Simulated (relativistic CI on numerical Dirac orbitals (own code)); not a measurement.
# Level scheme of Cf LXXIX

Calculated at this level of theory: Dirac-Coulomb-Breit CI, separate exchange-only KLI orbitals for each configuration, model QED (radiative potential, 1s self-energy scaled to tabulated hydrogen-like ionisation energies), unscaled Slater integrals (own radial code, finite nucleus).

CI space (outside the closed core [Ne]): 3s²3p⁶3d², 3s²3p⁵3d³, 3s3p⁶3d³, 3s²3p⁶3d4s, 3s²3p⁶3d4p, 3s²3p⁶3d4d, 3s²3p⁵3d²4s, 3s²3p⁶3d4f, 3s²3p⁵3d²4p, 3s²3p⁶4s², 3s²3p⁵3d²4d, 3p⁶3d⁴, 3p⁵3d⁵, 3p⁵3d⁴4s. Double excitations out of closed p, d and f shells are left out; levels of such configurations are missing from the list, as are those of other unlisted configurations, and high levels can miss mixing partners. These lack a partner that the ground configuration has and come out too high: 3s²3p⁵3d²4p, 3s²3p⁵3d²4d.

The lowest level is 3s²3p⁶3d² ³F2, with 70 % of that term; Hund's rules for 3s²3p⁶3d² give ³F with J = 2, in agreement.

| No. | Configuration | Term | J | E (eV) | % | Next component (%) | Lifetime (s) |
| --- | --- | --- | --- | --- | --- | --- | --- |
| 1 | 3s²3p⁶3d² | ³F | 2 | 0.000 | 70 | 26 ¹D |  |
| 2 | 3s²3p⁶3d² | ³P | 0 | 36.691 | 64 | 36 ¹S | 2.17e-02 |
| 3 | 3s²3p⁶3d² | ³F | 3 | 275.016 | 100 |  | 5.26e-09 |
| 4 | 3s²3p⁶3d² | ³P | 2 | 290.174 | 50 | 26 ¹D | 1.15e-08 |
| 5 | 3s²3p⁶3d² | ¹G | 4 | 294.664 | 77 | 23 ³F | 1.19e-05 |
| 6 | 3s²3p⁶3d² | ³P | 1 | 298.747 | 100 |  | 8.42e-09 |
| 7 | 3s²3p⁵3d³ | ³D° | 2 | 399.234 | 28 | 16 ⁵F° | 3.85e-11 |
| 8 | 3s²3p⁵3d³ | ³P° | 1 | 409.808 | 24 | 23 ³D° | 2.20e-11 |
| 9 | 3s²3p⁵3d³ | ³F° | 3 | 413.195 | 26 | 19 ³G° | 8.14e-11 |
| 10 | 3s²3p⁵3d³ | ³P° | 0 | 413.286 | 51 | 40 ⁵D° | 1.54e-07 |
| 11 | 3s²3p⁶3d² | ³F | 4 | 561.289 | 77 | 23 ¹G | 4.09e-09 |
| 12 | 3s²3p⁶3d² | ¹D | 2 | 575.064 | 48 | 46 ³P | 3.99e-09 |
| 13 | 3s²3p⁶3d² | ¹S | 0 | 610.562 | 64 | 36 ³P | 3.33e-09 |
| 14 | 3s²3p⁵3d³ | ⁵F° | 3 | 659.915 | 38 | 23 ³D° | 5.05e-11 |
| 15 | 3s²3p⁵3d³ | ⁵G° | 4 | 667.699 | 33 | 23 ³F° | 1.01e-10 |
| 16 | 3s²3p⁵3d³ | ³P° | 2 | 670.569 | 22 | 22 ⁵S° | 5.61e-11 |
| 17 | 3s²3p⁵3d³ | ⁵D° | 2 | 676.605 | 40 | 24 ³F° | 1.65e-11 |
| 18 | 3s²3p⁵3d³ | ³H° | 6 | 676.822 | 41 | 27 ³I° | 2.99e-02 |
| 19 | 3s²3p⁵3d³ | ⁵D° | 1 | 677.856 | 39 | 34 ³D° | 2.24e-11 |
| 20 | 3s²3p⁵3d³ | ³G° | 5 | 678.348 | 34 | 33 ³H° | 4.42e-11 |
| 21 | 3s²3p⁵3d³ | ³G° | 3 | 680.998 | 42 | 18 ³F° | 4.69e-11 |
| 22 | 3s²3p⁵3d³ | ⁵D° | 0 | 681.373 | 41 | 39 ³P° | 4.35e-11 |
| 23 | 3s²3p⁵3d³ | ³F° | 4 | 681.427 | 26 | 25 ³H° | 4.12e-11 |
| 24 | 3s²3p⁵3d³ | ³G° | 4 | 690.245 | 37 | 24 ³F° | 1.21e-10 |
| 25 | 3s²3p⁵3d³ | ³D° | 2 | 693.774 | 34 | 24 ⁵D° | 4.24e-11 |
| 26 | 3s²3p⁵3d³ | ³S° | 1 | 695.462 | 32 | 25 ³P° | 1.51e-11 |
| 27 | 3s²3p⁵3d³ | ³G° | 3 | 696.505 | 27 | 25 ³F° | 2.48e-11 |
| 28 | 3s²3p⁵3d³ | ¹H° | 5 | 700.850 | 33 | 31 ³G° | 1.07e-10 |
| 29 | 3s²3p⁵3d³ | ³F° | 4 | 722.004 | 47 | 19 ⁵D° | 1.01e-10 |
| 30 | 3s²3p⁵3d³ | ³P° | 2 | 728.170 | 27 | 23 ³D° | 1.78e-12 |

Energies count from the lowest computed level; ° marks odd parity; lifetimes are radiative, by E1, M1, E2, M2, E3 decay to levels of this space only.

The mean weight of the leading LS term, summed over parents, in these 30 levels is 46 %, and that of the leading jj configuration (from the same eigenvectors) 100 %, so jj coupling describes them better and the LS labels are nominal.

At this charge energies of transitions that change n are usually good to better than 1 %, and those within a shell (Δn = 0) to a few per cent.

LS names give the leading component of a level, which can be under half, so a name can repeat, a term be missing and a line seem to break the LS rules.

Run time: the calculation behind this needed 1.7 s of wall time on one thread of Arm Neoverse N1. The host was shared with other jobs, which can slow a run.
